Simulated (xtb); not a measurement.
xtb input (GFN2-xTB):

```bash
xtb mol.xyz --gfn 2 --ohess tight --chrg 0 --uhf 1
```
mol.xyz:
```
20

C     -1.17632050    -0.27065320     1.40597155
C     -0.55036147    -0.24393855    -0.02360025
C     -0.86320324     1.04291312    -0.74195924
C     -1.14618112    -1.47266672    -0.87741755
C      1.04086335    -0.47680497     0.06668423
C      1.81054469     0.59587123     0.78800413
C      2.67002574     1.36148159     0.29248493
H     -0.91420942    -1.23356269     1.94904508
H     -0.83875326     0.58914832     1.95474051
H     -2.22740246    -0.26437516     1.33095614
H     -1.94186557     1.11792580    -0.84081130
H     -0.47385468     1.93223264    -0.12637732
H     -0.42785486     1.06498738    -1.71144360
H     -2.16656977    -1.30865216    -0.95274146
H     -0.92699802    -2.38525859    -0.35702108
H     -0.71224955    -1.44970748    -1.82562828
H      1.26403945    -1.48122054     0.55281236
H      1.39238955    -0.59578711    -0.96709575
H      3.20501054     2.14340741     0.90562457
H      2.94377447     1.37042953    -0.79441661
```

Output:

```
           -------------------------------------------------
          |                Calculation Setup                |
           -------------------------------------------------

           -------------------------------------------------
          |                 G F N 2 - x T B                 |
           -------------------------------------------------

        Reference                      10.1021/acs.jctc.8b01176
      * Hamiltonian:
        H0-scaling (s, p, d)           1.850000    2.230000    2.230000
        zeta-weighting                 0.500000
      * Dispersion:
        s8                             2.700000
        a1                             0.520000
        a2                             5.000000
        s9                             5.000000
      * Repulsion:
        kExp                           1.500000    1.000000
        rExp                           1.000000
      * Coulomb:
        alpha                          2.000000
        third order                    shell-resolved
        anisotropic                    true
        a3                             3.000000
        a5                             4.000000
        cn-shift                       1.200000
        cn-exp                         4.000000
        max-rad                        5.000000

          ...................................................
          :                      SETUP                      :
          :.................................................:
          :  # basis functions                  41          :
          :  # atomic orbitals                  41          :
          :  # shells                           27          :
          :  # electrons                        41          :
          :  max. iterations                   250          :
          :  Hamiltonian                  GFN2-xTB          :
          :  restarted?                      false          :
          :  GBSA solvation                  false          :
          :  PC potential                    false          :
          :  electronic temp.          300.0000000     K    :
          :  accuracy                    1.0000000          :
          :  -> integral cutoff          0.2500000E+02      :
          :  -> integral neglect         0.1000000E-07      :
          :  -> SCF convergence          0.1000000E-05 Eh   :
          :  -> wf. convergence          0.1000000E-03 e    :
          :  Broyden damping             0.4000000          :
          :  net charge                          0          :
          :  unpaired electrons                  1          :
          ...................................................

 iter      E             dE          RMSdq      gap      omega  full diag
   1    -21.8010399 -0.218010E+02  0.294E+00    3.95       0.0  T
   2    -21.8367992 -0.357594E-01  0.169E+00    4.00       1.0  T
   3    -21.8350398  0.175940E-02  0.809E-01    3.79       1.0  T
   4    -21.8379396 -0.289972E-02  0.413E-01    4.00       1.0  T
   5    -21.8399744 -0.203482E-02  0.105E-01    3.91       1.0  T
   6    -21.8400874 -0.113015E-03  0.450E-02    3.93       1.0  T
[...]
eigval :      276.81   314.34   329.98   404.37   411.92   421.59
eigval :      533.87   784.94   851.13   884.31   922.19   958.37
eigval :      962.93   965.86   968.51  1021.41  1041.85  1058.59
eigval :     1141.25  1217.15  1259.89  1282.77  1300.36  1383.14
eigval :     1404.26  1408.44  1425.98  1435.87  1488.06  1494.09
eigval :     1496.34  1504.37  1507.81  1513.87  1804.52  2814.80
eigval :     2834.00  2938.25  3020.17  3025.10  3025.89  3026.90
eigval :     3029.18  3031.94  3034.83  3038.26  3038.85  3040.20
 reduced masses (amu)
   1:  9.55   2:  8.53   3: 10.44   4: 10.26   5: 10.27   6: 10.03   7:  7.85   8:  8.00
   9:  5.18  10:  3.19  11:  1.47  12:  1.45  13:  8.57  14:  7.77  15:  7.59  16:  7.57
  17:  7.53  18:  6.16  19:  8.46  20:  9.57  21:  4.03  22:  4.83  23:  6.37  24:  5.68
  25:  4.54  26:  4.21  27:  4.37  28:  6.60  29:  4.26  30:  5.87  31:  3.89  32:  6.54
  33:  9.03  34:  8.16  35:  6.51  36:  2.06  37:  3.27  38:  3.21  39:  2.72  40:  2.26
  41:  1.60  42:  1.58  43:  1.58  44:  1.62  45:  1.59  46:  1.59  47: 11.83  48:  1.74
  49:  1.73  50:  1.68  51:  1.96  52:  1.92  53:  1.90  54:  1.87  55:  1.79  56:  1.74
  57:  1.32  58:  1.57  59:  1.65  60:  1.43
 IR intensities (km·mol⁻¹)
   1:  0.08   2:  0.07   3:  0.01   4:  0.01   5:  0.01   6:  0.04   7:  1.67   8:  0.44
   9:  1.39  10:  0.68  11:  0.22  12:  0.06  13:  2.23  14:  0.56  15:  0.93  16:  0.24
  17:  1.00  18:  0.50  19:  0.05  20:  0.86  21: 28.89  22:  1.25  23:  6.05  24:  3.70
  25:  0.42  26:  0.34  27:  0.81  28:  3.34  29:  0.37  30:  4.64  31:  5.30  32: 12.08
  33: 31.83  34: 14.29  35:  9.27  36:  0.23  37:  5.71  38:  5.07  39:  3.27  40:  0.35
  41:  0.21  42:  0.26  43:  0.05  44:  2.76  45:  1.97  46:  3.45  47: 66.80  48: 22.58
  49: 54.14  50: 33.06  51:  0.98  52: 26.46  53: 27.41  54: 24.15  55: 18.29  56: 72.22
  57: 52.13  58: 88.29  59: 19.25  60: 27.58
 Raman intensities (Ä⁴*amu⁻¹)
   1:  0.00   2:  0.00   3:  0.00   4:  0.00   5:  0.00   6:  0.00   7:  0.00   8:  0.00
   9:  0.00  10:  0.00  11:  0.00  12:  0.00  13:  0.00  14:  0.00  15:  0.00  16:  0.00
  17:  0.00  18:  0.00  19:  0.00  20:  0.00  21:  0.00  22:  0.00  23:  0.00  24:  0.00
  25:  0.00  26:  0.00  27:  0.00  28:  0.00  29:  0.00  30:  0.00  31:  0.00  32:  0.00
  33:  0.00  34:  0.00  35:  0.00  36:  0.00  37:  0.00  38:  0.00  39:  0.00  40:  0.00
  41:  0.00  42:  0.00  43:  0.00  44:  0.00  45:  0.00  46:  0.00  47:  0.00  48:  0.00
  49:  0.00  50:  0.00  51:  0.00  52:  0.00  53:  0.00  54:  0.00  55:  0.00  56:  0.00
Molecule has no symmetry elements
It seems to be the C1 point group
  57:  0.00  58:  0.00  59:  0.00  60:  0.00
 output can be read by thermo (or use thermo option).
 writing <g98.out> molden fake output.
 recommended (thermochemical) frequency scaling factor: 1.0
           -------------------------------------------------
          |             Thermodynamic Functions             |
           -------------------------------------------------

c1  symmetry found (for desy threshold:  0.10E+00) used in thermo

          ...................................................
          :                      SETUP                      :
          :.................................................:
          :  # frequencies                          54      :
          :  # imaginary freq.                       0      :
          :  linear?                             false      :
          :  only rotor calc.                    false      :
          :  symmetry                               c1      :
          :  rotational number                       1      :
          :  scaling factor                  1.0000000      :
          :  rotor cutoff                   50.0000000 cm⁻¹ :
          :  imag. cutoff                  -20.0000000 cm⁻¹ :
          :.................................................:

    mode    ω/cm⁻¹     T·S(HO)/kcal·mol⁻¹    T·S(FR)/kcal·mol⁻¹   T·S(vib)
   ------------------------------------------------------------------------
       1     46.72    -1.47634 ( 43.25%)    -1.07623 ( 56.75%)    -1.24929
       2     74.26    -1.20367 ( 82.95%)    -0.93910 ( 17.05%)    -1.15857
       3    169.43    -0.72801 ( 99.25%)    -0.69489 (  0.75%)    -0.72776
       4    191.20    -0.66074 ( 99.53%)    -0.65909 (  0.47%)    -0.66073
       5    236.82    -0.54460 ( 99.80%)    -0.59572 (  0.20%)    -0.54470
       6    238.90    -0.53996 ( 99.81%)    -0.59313 (  0.19%)    -0.54006
       7    276.81    -0.46312 ( 99.89%)    -0.54952 (  0.11%)    -0.46322
   ------------------------------------------------------------------------

   temp. (K)  partition function   enthalpy   heat capacity  entropy
                                   cal/mol     cal/K/mol   cal/K/mol   J/K/mol
 298.15  VIB   446.                 4270.999     27.802     25.535
         ROT  0.259E+06              888.752      2.981     27.753
         INT  0.116E+09             5159.752     30.783     53.288
         TR   0.927E+27             1481.254      4.968     39.615
         TOT                        6641.0056    35.7507    92.9027   388.7047

       T/K    H(0)-H(T)+PV         H(T)/Eh          T*S/Eh         G(T)/Eh
   ------------------------------------------------------------------------
    298.15    0.105831E-01    0.186086E+00    0.441411E-01    0.141945E+00
   ------------------------------------------------------------------------

         :::::::::::::::::::::::::::::::::::::::::::::::::::::
         ::                  THERMODYNAMIC                  ::
         :::::::::::::::::::::::::::::::::::::::::::::::::::::
         :: total free energy         -21.361386835238 Eh   ::
         ::.................................................::
         :: total energy              -21.503331755918 Eh   ::
         :: zero point energy           0.175502855105 Eh   ::
         :: G(RRHO) w/o ZPVE           -0.033557934425 Eh   ::
         :: G(RRHO) contrib.            0.141944920680 Eh   ::
         :::::::::::::::::::::::::::::::::::::::::::::::::::::

optimized geometry written to: xtbopt.xyz

           -------------------------------------------------
          | TOTAL ENERGY              -21.503331755918 Eh   |
          | TOTAL ENTHALPY            -21.317245784674 Eh   |
          | TOTAL FREE ENERGY         -21.361386835238 Eh   |
          | GRADIENT NORM               0.000296919732 Eh/α |
          | HOMO-LUMO GAP               3.227385821033 eV   |
           -------------------------------------------------

------------------------------------------------------------------------
------------------------------------------------------------------------
Note: The following floating-point exceptions are signalling: IEEE_UNDERFLOW_FLAG IEEE_DENORMAL
normal termination of xtb
 total:
 SCF:
 ANC optimizer:
 analytical hessian:
```
